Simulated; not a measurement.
Computed with an electronic-structure code on PBE0-D4/def2-TZVP structures; ΔE is electronic, products minus reactants. CBS: MP2 limit from def2 TZ/QZ plus the TZ coupled-cluster correction, frozen cores. This one scheme is used for every species. DFT in def2-TZVPP. B3LYP here is the variant with VWN-RPA as its local correlation; programs differ in this. For Ge, Se outer-core shells are correlated without core-valence functions, which leaves a few kJ/mol of doubt a bond. Scalar relativity is left out up to krypton. One conformer a species, not always the lowest.

Consider the ligand exchange at a Ge–O bond: `[CH3][GeH]([OH])[SeH]` + CH₃OH → `C[O][GeH]([CH3])[SeH]` + H₂O.

| level | ΔE (kJ/mol) | difference from CCSD(T)/CBS |
| --- | --- | --- |
| B3LYP-D4 | -0.2 | 2.6 |
| PBE | 6.3 | 9.1 |
| r2SCAN | 3.7 | 6.5 |
| PBE0 | 6.2 | 9.0 |
| B3LYP | 8.3 | 11.1 |
| HF/def2-TZVPP | 10.5 | 13.3 |
| MP2/def2-TZVPP | -3.4 | -0.6 |
| SCS-MP2/def2-TZVPP | -0.4 | 2.4 |
| CCSD(T)/def2-TZVPP | -1.8 | 1.0 |
| MP2/def2-QZVPP | -4.0 | -1.2 |
| CCSD(T)/CBS | -2.8 | 0 |

Largest T1 diagnostic among the species: 0.011.

In def2-TZVPP, CCSD(T) changes the Hartree–Fock value by −12.3 kJ/mol (the triples alone add −2.0 kJ/mol) and MP2 changes it by −13.9 kJ/mol. The D4 term adds −8.5 kJ/mol with B3LYP and −5.0 kJ/mol with PBE0; it sums over pairs of atoms, weighted by their polarisabilities, and B3LYP, whose exchange is more repulsive, gets the larger term.

CCSD(T)/CBS has its own doubt, a few kJ/mol and more with outer-core shells, so smaller differences from it don't rank the levels.

Wall times of runs on species here (3 to 13 atoms): PBE0-D4/def2-TZVPP single point (4 runs), 0.2 to 15 s each on 2 to 4 threads, plus one NVIDIA H100 GPU for one of the runs; CCSD(T)/def2-QZVPP single point (2 runs), 1.4 to 87 s each on 2 threads. They ran on AMD EPYC 7R13 or Arm Neoverse V2 (where recorded). Some hosts and some GPUs were shared with other jobs. The program was a development build.
